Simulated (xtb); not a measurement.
C4H10N, charge -1, singlet, at a GFN2-xTB geometry (a state made from the parent by changing its charge); GFN2-xTB run with xtb.

The xtb input:
```
$ xtb mol.xyz --gfn 2 --chrg -1 --json

# file mol.xyz
15

C      0.15440804     1.18134810    -0.96239421
C      0.06778633     0.03155092     0.15198569
C      0.56023097    -1.27711939    -0.63303642
C     -1.43442923    -0.17806727     0.43828225
N      0.71118369     0.29712686     1.34158682
H     -0.42593634     0.94049952    -1.85776302
H     -0.21990730     2.11265907    -0.53884290
H      1.19501760     1.33253437    -1.25114456
H      0.48167996    -2.13754304     0.03055132
H     -0.02804130    -1.46994095    -1.53483936
H      1.60655609    -1.16055783    -0.91714815
H     -1.55664959    -1.00502235     1.13476618
H     -1.84095740     0.71730888     0.90402763
H     -1.99577242    -0.39299557    -0.47436745
H      1.71774819     0.43689573     1.14462862
```

Q: Write the output that xtb gives for this input, abridged.

A: 
```
   ID    Z sym.   atoms
    1    6 C      1-4
    2    7 N      5
    3    1 H      6-15

           -------------------------------------------------
          |                Calculation Setup                |
           -------------------------------------------------

           -------------------------------------------------
          |                 G F N 2 - x T B                 |
           -------------------------------------------------

          ...................................................
          :                      SETUP                      :
          :.................................................:
          :  # basis functions                  30          :
          :  # atomic orbitals                  30          :
          :  # shells                           20          :
          :  # electrons                        32          :
          :  max. iterations                   250          :
          :  Hamiltonian                  GFN2-xTB          :
          :  restarted?                      false          :
          :  GBSA solvation                  false          :
          :  PC potential                    false          :
          :  electronic temp.          300.0000000     K    :
          :  accuracy                    1.0000000          :
          :  -> integral cutoff          0.2500000E+02      :
          :  -> integral neglect         0.1000000E-07      :
          :  -> SCF convergence          0.1000000E-05 Eh   :
          :  -> wf. convergence          0.1000000E-03 e    :
          :  Broyden damping             0.4000000          :
          :  net charge                         -1          :
          :  unpaired electrons                  0          :
          ...................................................

 iter      E             dE          RMSdq      gap      omega  full diag
   1    -16.8319662 -0.168320E+02  0.309E+00    9.87       0.0  T
   2    -16.9063399 -0.743737E-01  0.142E+00    7.94       1.0  T
   3    -16.9069963 -0.656399E-03  0.807E-01    7.91       1.0  T
   4    -16.9070963 -0.100027E-03  0.120E-01    7.83       1.0  T
   5    -16.9071987 -0.102365E-03  0.638E-02    7.82       1.0  T
   6    -16.9072024 -0.369880E-05  0.124E-02    7.84       2.1  T
   7    -16.9072029 -0.550743E-06  0.347E-03    7.83       7.4  T
   8    -16.9072029 -0.779524E-08  0.812E-04    7.83      31.8  T
   9    -16.9072029 -0.145905E-08  0.196E-04    7.83     131.8  T

   *** convergence criteria satisfied after 9 iterations ***

         :::::::::::::::::::::::::::::::::::::::::::::::::::::
         ::                     SUMMARY                     ::
         :::::::::::::::::::::::::::::::::::::::::::::::::::::
         :: total energy             -16.692682172641 Eh    ::
         :: gradient norm              0.000051668017 Eh/a0 ::
         :: HOMO-LUMO gap              7.832612283421 eV    ::
         ::.................................................::
         :: SCC energy               -16.907187785673 Eh    ::
         :: -> isotropic ES            0.167309957134 Eh    ::
         :: -> anisotropic ES          0.018122862015 Eh    ::
         :: -> anisotropic XC          0.013732054702 Eh    ::
         :: -> dispersion             -0.009842525056 Eh    ::
         :: repulsion energy           0.214505613033 Eh    ::
         :: add. restraining           0.000000000000 Eh    ::
         :: total charge              -1.000000000000 e     ::
         :::::::::::::::::::::::::::::::::::::::::::::::::::::

           -------------------------------------------------
          |                Property Printout                |
           -------------------------------------------------

    * Orbital Energies and Occupations

         #    Occupation            Energy/Eh            Energy/eV
      -------------------------------------------------------------
         1        2.0000           -0.4157483             -11.3131
       ...           ...                  ...                  ...
         4        2.0000           -0.3571538              -9.7186
         5        2.0000           -0.3188725              -8.6770
         6        2.0000           -0.3046555              -8.2901
         7        2.0000           -0.3043988              -8.2831
         8        2.0000           -0.2855475              -7.7701
         9        2.0000           -0.2829434              -7.6993
        10        2.0000           -0.2753448              -7.4925
        11        2.0000           -0.2700908              -7.3495
        12        2.0000           -0.2418708              -6.5816
        13        2.0000           -0.2303165              -6.2672
        14        2.0000           -0.1973491              -5.3701
        15        2.0000           -0.0845143              -2.2998
        16        2.0000           -0.0314246              -0.8551 (HOMO)
        17                          0.2564186               6.9775 (LUMO)
        18                          0.2606640               7.0930
        19                          0.2905079               7.9051
        20                          0.3089551               8.4071
        21                          0.3513924               9.5619
        22                          0.3698450              10.0640
        23                          0.3712903              10.1033
        24                          0.3900551              10.6139
        25                          0.3945407              10.7360
        26                          0.4233444              11.5198
        27                          0.4234215              11.5219
       ...                                ...                  ...
        30                          0.5839193              15.8893
      -------------------------------------------------------------
                  HL-Gap            0.2878432 Eh            7.8326 eV
             Fermi-level            0.1124970 Eh            3.0612 eV

     #   Z          covCN         q      C6AA      α(0)
     1   6 C        3.743    -0.098    22.451     6.759
     2   6 C        3.810     0.127    18.516     6.125
     3   6 C        3.743    -0.098    22.451     6.759
     4   6 C        3.762    -0.085    22.165     6.711
     5   7 N        1.778    -0.674    40.468     9.421
     6   1 H        0.924    -0.037     3.784     3.042
     7   1 H        0.925    -0.012     3.275     2.830
     8   1 H        0.924    -0.019     3.402     2.884
     9   1 H        0.925    -0.012     3.275     2.830
    10   1 H        0.924    -0.037     3.784     3.042
    11   1 H        0.924    -0.019     3.402     2.884
    12   1 H        0.925     0.005     2.966     2.693
    13   1 H        0.925     0.005     2.966     2.693
    14   1 H        0.924    -0.025     3.539     2.942
    15   1 H        0.859    -0.022     3.486     2.925

 Mol. C6AA /au·bohr⁶  :       1863.924255
 Mol. C8AA /au·bohr⁸  :      37238.460681
 Mol. α(0) /au        :         64.541581

Wiberg/Mayer (AO) data.
largest (>0.10) Wiberg bond orders for each atom

 ---------------------------------------------------------------------------
     #   Z sym  total        # sym  WBO       # sym  WBO       # sym  WBO
 ---------------------------------------------------------------------------
     1   6 C    3.970 --     7 H    0.991     8 H    0.990     6 H    0.986
                             2 C    0.895
     2   6 C    3.963 --     5 N    1.195     4 C    0.975     3 C    0.895
                             1 C    0.895
     3   6 C    3.970 --     9 H    0.991    11 H    0.990    10 H    0.986
                             2 C    0.895
     4   6 C    3.990 --    13 H    0.989    12 H    0.989    14 H    0.987
                             2 C    0.975
     5   7 N    2.365 --     2 C    1.195    15 H    0.973
     6   1 H    0.999 --     1 C    0.986
     7   1 H    1.000 --     1 C    0.991
     8   1 H    1.000 --     1 C    0.990
     9   1 H    1.000 --     3 C    0.991
    10   1 H    0.999 --     3 C    0.986
    11   1 H    1.000 --     3 C    0.990
    12   1 H    1.000 --     4 C    0.989
    13   1 H    1.000 --     4 C    0.989
    14   1 H    0.999 --     4 C    0.987
    15   1 H    1.000 --     5 N    0.973
 ---------------------------------------------------------------------------

Topologies differ in total number of bonds
Writing topology from bond orders to xtbtopo.mol

molecular dipole:
                 x           y           z       tot (Debye)
 q only:       -0.875      -0.295      -1.127
   full:       -0.778      -0.366      -1.772       5.007
molecular quadrupole (traceless):
                xx          xy          yy          xz          yz          zz
 q only:        1.334      -0.590       2.023      -3.222      -1.289      -3.357
  q+dip:        2.900      -0.539       2.859      -3.667      -1.804      -5.759
   full:        3.237      -0.438       2.634      -3.632      -1.780      -5.870

           -------------------------------------------------
          | TOTAL ENERGY              -16.692682172641 Eh   |
          | GRADIENT NORM               0.000051668017 Eh/α |
          | HOMO-LUMO GAP               7.832612283421 eV   |
           -------------------------------------------------

normal termination of xtb
```
